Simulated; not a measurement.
Initial-state core-level shifts of the rutherfordium ion Rf3+ when its valence configuration changes from [Rn] 5f14 7s1. All-electron calculation, Dirac Kohn-Sham, BLYP, spin-unpolarised, spherical densities, finite nucleus; open shells fill j = l - 1/2 first; Fermi nuclear charge, rms radius 5.95 fm (estimated from 0.836 A^(1/3) + 0.57 fm). Program: a radial shooting solver on a logarithmic mesh with Libxc functionals. Shifts are changes of the shell-averaged eigenvalues in eV (positive: less bound); the change of the density at the nucleus, which sets a Mossbauer isomer shift, is in e/bohr^3, on a base of 1.719e+07.

| valence | 3p | 4s | 4p | 6p | density at nucleus |
|---|---|---|---|---|---|
| 5f13 7s1 7p1 | -10.562 | -10.494 | -10.473 | -6.279 | +601 |
| 5f13 7s2 | -9.550 | -9.478 | -9.457 | -5.339 | +1353 |
| 5f13.5 7s1.5 | -4.701 | -4.669 | -4.660 | -2.663 | +650 |
| 5f13 7s1.5 7p0.5 | -10.059 | -9.988 | -9.968 | -5.811 | +980 |
| 5f13 7p2 | -11.557 | -11.493 | -11.472 | -7.200 | -175 |
| 5f13 6d1 7p1 | -8.152 | -8.102 | -8.082 | -4.161 | -364 |
| 5f14 6d0.5 7s0.5 | +1.111 | +1.105 | +1.106 | +1.016 | -434 |
| 5f14 7p1 | -1.036 | -1.040 | -1.040 | -0.977 | -697 |
| 5f12 7s1 7p2 | -21.625 | -21.450 | -21.400 | -12.510 | +1273 |

Run times: 10 timed runs behind this took 0.26 to 0.29 s of wall time each (median 0.27 s), on one thread (processor not recorded).
